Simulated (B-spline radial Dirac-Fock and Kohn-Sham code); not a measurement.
Calculated with an atomic code on a B-spline grid, using Dirac-Fock (average of configuration) total-energy differences with a finite nucleus, the Breit interaction including its frequency dependence, and self-energy and vacuum-polarisation corrections. Free atoms and ions in their tabulated ground configurations, energies from the vacuum level.

Task: Order these levels by binding energy, lowest first.
A. Pr⁺ 3p3/2
B. No⁷⁺ 4d5/2
C. La⁵⁺ 3s
D. Ge³⁺ 2p1/2
E. Zn 2p3/2
F. Ni³⁺ 2p3/2

Result: F (914.2 eV), E (1028.5 eV), B (1202.8 eV), A (1252.4 eV), D (1294.7 eV), C (1438.4 eV).
